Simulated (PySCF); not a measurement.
Screening by computed properties: pick the candidate that meets the target.

Species are written as SMILES; each is one conformer at its optimised geometry, gas phase, non-relativistic unless stated. Electronic properties by PySCF.

The conformers computed, where there is a choice (atom-mapped SMILES and torsion angles):
- `[CH2:1]=[CH:2][O:3]/[C:4](=[CH:5]\[Cl:6])[C:7]([F:8])([F:9])[F:10]`: C1–C2–O3–C4 -19°, C2–O3–C4–C5 128°, O3–C4–C7–F8 -129°
- `[O:1]=[C:2](/[CH:3]=[CH:4]/[F:5])[SiH2:6][CH2:7][SiH3:8]`: O1–C2–C3–C4 4°, O1–C2–Si6–C7 91°, C2–Si6–C7–Si8 59°
- `[CH2:1]=[CH:2][C:3]1=[CH:4][C:5](=[CH2:6])/[C:7]1=[CH:8]/[F:9]`: C1–C2–C3–C4 180°
- `[H]/[N:5]=[CH:4]/[C:3](=[CH:2]/[CH3:1])[SiH2:6][Cl:7]`: C2–C3–C4–N5 179°, C2–C3–Si6–Cl7 104°
- `[N:1]#[C:2][C@@:3]1([F:4])[O:5][C@@H:6]1[CH:7]([F:8])[F:9]`: O5–C6–C7–F8 96°
- `[CH3:1][C:2](=[O:3])[c:4]1[n:5][n:6][c:7]([CH3:8])[s:9]1`: C1–C2–C4–N5 0°
- `[CH2:1]=[CH:2][CH2:3][Si@H:4]([Cl:5])[N:6]=[CH2:7]`: C1–C2–C3–Si4 110°, C2–C3–Si4–Cl5 -172°, C3–Si4–N6–C7 -118°

Problem. Wanted: dipole moment between 1 D and 2 D (PBE0/def2-SVPD) and HOMO energy below -8 eV (PBE0/def2-SVPD), at GFN2-xTB geometries. Which candidate meets both?
A. `CC(=O)C1=NN=C(C)S1`
B. `C=CC1=CC(=C)/C1=C/F`
C. `O=C(/C=C/F)[SiH2]C[SiH3]`
D. `C(O/C(=C\Cl)C(F)(F)F)=C`
E. `[H]/N=C/C(=C/C)[SiH2]Cl`
F. `CC(C)(F)Cl`
G. `N#C[C@@]1(F)O[C@@H]1C(F)F`

Solution. G. Computed values:
| species | dipole moment | HOMO energy |
| --- | --- | --- |
| C(O/C(=C\Cl)C(F)(F)F)=C | 0.95 D | -7.37 eV |
| C=CC1=CC(=C)/C1=C/F | 1.19 D | -6.44 eV |
| N#C[C@@]1(F)O[C@@H]1C(F)F | 1.61 D | -10.03 eV |
| O=C(/C=C/F)[SiH2]C[SiH3] | 1.89 D | -7.03 eV |
| CC(=O)C1=NN=C(C)S1 | 2.18 D | -7.78 eV |
| CC(C)(F)Cl | 2.52 D | -8.70 eV |
| [H]/N=C/C(=C/C)[SiH2]Cl | 3.60 D | -7.61 eV |

Problem. Wanted: electronic spatial extent ⟨r²⟩ about the centre of nuclear charge below 1430 bohr² (PBE0/def2-SVPD) and HOMO–LUMO gap below 6.1 eV (PBE0/def2-SVPD), at GFN2-xTB geometries. Which candidate meets both?
A. `C=CC[Si@H](Cl)N=C`
B. `CC(C)(F)Cl`
C. `O=C(/C=C/F)[SiH2]C[SiH3]`
D. `CC(=O)C1=NN=C(C)S1`
E. `C=CO/C(=C\Cl)C(F)(F)F`

Solution. A. Computed values:
```csv
species,electronic spatial extent ⟨r²⟩ about the centre of nuclear charge,HOMO–LUMO gap
CC(C)(F)Cl,517 bohr²,9.12 eV
C=CC[Si@H](Cl)N=C,1399 bohr²,6.00 eV
CC(=O)C1=NN=C(C)S1,1454 bohr²,5.30 eV
C=CO/C(=C\Cl)C(F)(F)F,1655 bohr²,6.21 eV
O=C(/C=C/F)[SiH2]C[SiH3],1872 bohr²,4.79 eV
```

Problem. Wanted: lowest triplet excitation (Tamm–Dancoff) between 3.4 eV and 3.6 eV (TDA PBE0/def2-SVPD) and lowest singlet excitation below 7.3 eV (TDDFT PBE0/def2-SVPD), at GFN2-xTB geometries. Which candidate meets both?
A. `N(=C\C([SiH2]Cl)=C\C)/[H]`
B. `O=C(/C=C/F)[SiH2]C[SiH3]`
C. `CC(=O)c1nnc(C)s1`
D. `C=CC[Si@H](Cl)N=C`
E. `N#C[C@@]1(F)O[C@@H]1C(F)F`
F. `CC(C)(F)Cl`
G. `C=CO/C(=C\Cl)C(F)(F)F`

Solution. A. Computed values:
| species | lowest triplet excitation (Tamm–Dancoff) | lowest singlet excitation |
| --- | --- | --- |
| O=C(/C=C/F)[SiH2]C[SiH3] | 2.33 eV | 2.89 eV |
| CC(=O)c1nnc(C)s1 | 3.14 eV | 3.59 eV |
| C=CC[Si@H](Cl)N=C | 3.30 eV | 3.93 eV |
| N(=C\C([SiH2]Cl)=C\C)/[H] | 3.45 eV | 4.61 eV |
| C=CO/C(=C\Cl)C(F)(F)F | 3.71 eV | 5.22 eV |
| N#C[C@@]1(F)O[C@@H]1C(F)F | 6.02 eV | 7.23 eV |
| CC(C)(F)Cl | 6.64 eV | 7.37 eV |

Time and hardware: 8 timed runs behind this (TDDFT PBE0/def2-SVPD; inputs of 11 to 17 atoms) took 18 s to 2.4 min of wall time each (median 63 s), on one thread of various Arm Neoverse and Intel Xeon processors (where recorded). Some hosts were shared with other jobs, which can slow a run.
